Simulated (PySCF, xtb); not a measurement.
C2H8BNO, SMILES CNBOC.

Geometry optimised at PBE-D3(BJ)/def2-SVP. This is a generated structure with no PubChem entry under its InChIKey; it may be hypothetical. Other conformers were not sampled.

Calculation: IEF-PCM-PBE0/def2-SVP (PySCF).

The values are the electrostatic part of the solvation free energy, E(continuum) − E(gas) at the gas-phase geometry, in a cavity of scaled van der Waals radii (PySCF's table); cavitation and dispersion terms are not included. In vacuum the orbital gap is 8.66 eV. The dipole moment in vacuum is 2.76 D.

| solvent | ε | ΔG(elec) (kcal/mol) | dipole (D) | gap (eV) |
|---|---|---|---|---|
| water | 78.36 | -4.4 | 3.58 | 8.46 |
| chlorobenzene | 5.70 | -3.2 | 3.35 | 8.51 |
| toluene | 2.37 | -1.9 | 3.11 | 8.57 |

For comparison, GFN2-xTB/ALPB(water) (xtb, at the GFN2-xTB geometry, all terms of that model) gives -2.6 kcal/mol.
